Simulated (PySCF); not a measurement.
Ga(Me)3(NH3) (C₃H₁₂GaN), SMILES N.[CH3][Ga]([CH3])[CH3] (of its parts, which are bonded in the computed structure), neutral, multiplicity 1.

Coordinates come from a B3LYP-D3(BJ)/def2-SVP optimisation. The isomer is the one that the SMILES or the coordinates give; other isomers of the formula were not compared.

These are CAM-B3LYP/def2-TZVP (PySCF) values and carry that method's errors.

Symmetry labels are those of the subgroup Cs that the program uses (full group C3v).

Task: List the valence orbital energies around the gap with their symmetry. (An estimate is asked for; the answer gives what the named calculation found.)

Result: 
```csv
orbital,symmetry,energy (eV)
HOMO−7,A',-11.84
HOMO−6,A",-11.84
HOMO−5,A",-11.52
HOMO−4,A',-11.52
HOMO−3,A",-11.45
HOMO−2,A',-10.21
HOMO−1,A",-8.07
HOMO,A',-8.07
LUMO,A',0.71
LUMO+1,A',2.10
LUMO+2,A",2.50
LUMO+3,A',2.50
```
